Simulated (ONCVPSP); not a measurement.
## francium ONCV: all-electron and pseudo phase curves

francium (Fr), optimised norm-conserving Vanderbilt (ONCV), made with ONCVPSP 4.0.1 (PBE, scalar-relativistic). Core [Xe] 4f14 5d10, reference 6s2 6p6 7s0.5 (charge +0.5). Waves: 6s+7s: rc 3.20 bohr, ncon 4, nbas 7, qcut 4.2 1/bohr, 2 projectors; 6p: rc 3.45 bohr, ncon 5, nbas 8, qcut 4.5 1/bohr, 3 projectors, debl 3.5 Ha; d scattering state at 0.43 Ha: rc 2.70 bohr, ncon 4, nbas 8, qcut 3.9 1/bohr, 2 projectors, debl 3.8 Ha. Local part: polynomial inside 2.05 bohr (lpopt 5, dvloc0 1 Ha). Core correction: Teter function fitted to the true core (icmod 2), fcfact 0.25.

In the d channel the program set the typed energies aside and used 0.050, 3.850 Ha.

The phase is arctan(r·R′/R) of the radial function R(r), unwrapped; energies in Ha, scanned from -3 to 5 Ha. A pole is an energy at which the radial function vanishes at the test radius. The pseudo phase is shifted by a multiple of π to meet the all-electron one at the reference energy, and phase errors are pseudo minus all-electron; the curves can meet again beyond the range given. Levels narrower than the energy grid can be missing from the lists of poles.

For each channel, where are the poles, and over which energies does the pseudopotential scatter like the atom?

```
channel  radius (bohr)  reference energy (Ha)  poles, all-electron      poles, pseudo  unbroken range about the reference energy with phases within 0.05 rad  phase error 1 Ha above the reference energy (rad)
      s           3.25                  -0.15          -1.08, 1.37  -1.08, 1.31, 2.32                                                              below 1.7                                             -0.003
      p           3.51                  -0.54    -0.42, 1.64, 4.82  -0.42, 1.61, 4.79                                                              below 0.2                                             -0.083
      d           2.75                   0.05          -2.20, 1.20               1.17                                                            -2.1 to 2.4                                             -0.006
```

Note: no bound ghost flagged; GHOST(+) flagged for s at 58.0 eV, p at 216.6 eV.

Phases in the p channel:

```json
{"E (Ha)": "-2.98", "all-electron": "1.429", "pseudo": "1.429"}
{"E (Ha)": "-2.76", "all-electron": "1.422", "pseudo": "1.422"}
{"E (Ha)": "-2.54", "all-electron": "1.413", "pseudo": "1.413"}
{"E (Ha)": "-2.32", "all-electron": "1.403", "pseudo": "1.403"}
{"E (Ha)": "-2.10", "all-electron": "1.391", "pseudo": "1.391"}
{"E (Ha)": "-1.88", "all-electron": "1.375", "pseudo": "1.375"}
{"E (Ha)": "-1.66", "all-electron": "1.354", "pseudo": "1.354"}
{"E (Ha)": "-1.44", "all-electron": "1.325", "pseudo": "1.325"}
{"E (Ha)": "-1.22", "all-electron": "1.279", "pseudo": "1.278"}
{"E (Ha)": "-1.00", "all-electron": "1.188", "pseudo": "1.187"}
{"E (Ha)": "-0.78", "all-electron": "0.863", "pseudo": "0.860"}
{"E (Ha)": "-0.56", "all-electron": "-1.212", "pseudo": "-1.212"}
{"E (Ha)": "-0.34", "all-electron": "-1.661", "pseudo": "-1.662"}
{"E (Ha)": "-0.12", "all-electron": "-1.835", "pseudo": "-1.840"}
{"E (Ha)": "0.10", "all-electron": "-2.079", "pseudo": "-2.097"}
{"E (Ha)": "0.32", "all-electron": "-2.811", "pseudo": "-2.900"}
{"E (Ha)": "0.54", "all-electron": "-4.013", "pseudo": "-4.067"}
{"E (Ha)": "0.76", "all-electron": "-4.400", "pseudo": "-4.419"}
{"E (Ha)": "0.98", "all-electron": "-4.544", "pseudo": "-4.554"}
{"E (Ha)": "1.20", "all-electron": "-4.621", "pseudo": "-4.627"}
{"E (Ha)": "1.42", "all-electron": "-4.672", "pseudo": "-4.677"}
{"E (Ha)": "1.64", "all-electron": "-4.713", "pseudo": "-4.717"}
{"E (Ha)": "1.86", "all-electron": "-4.751", "pseudo": "-4.754"}
{"E (Ha)": "2.08", "all-electron": "-4.792", "pseudo": "-4.795"}
{"E (Ha)": "2.30", "all-electron": "-4.845", "pseudo": "-4.847"}
{"E (Ha)": "2.52", "all-electron": "-4.932", "pseudo": "-4.934"}
{"E (Ha)": "2.74", "all-electron": "-5.140", "pseudo": "-5.142"}
{"E (Ha)": "2.96", "all-electron": "-6.106", "pseudo": "-6.106"}
{"E (Ha)": "3.18", "all-electron": "-7.348", "pseudo": "-7.350"}
{"E (Ha)": "3.40", "all-electron": "-7.606", "pseudo": "-7.608"}
{"E (Ha)": "3.62", "all-electron": "-7.701", "pseudo": "-7.703"}
{"E (Ha)": "3.84", "all-electron": "-7.751", "pseudo": "-7.754"}
{"E (Ha)": "4.06", "all-electron": "-7.785", "pseudo": "-7.787"}
{"E (Ha)": "4.28", "all-electron": "-7.809", "pseudo": "-7.811"}
{"E (Ha)": "4.50", "all-electron": "-7.829", "pseudo": "-7.831"}
{"E (Ha)": "4.72", "all-electron": "-7.846", "pseudo": "-7.849"}
{"E (Ha)": "4.94", "all-electron": "-7.863", "pseudo": "-7.865"}
```

Time and hardware: the ONCVPSP run behind this took 6.4 s on one thread (processor not recorded).
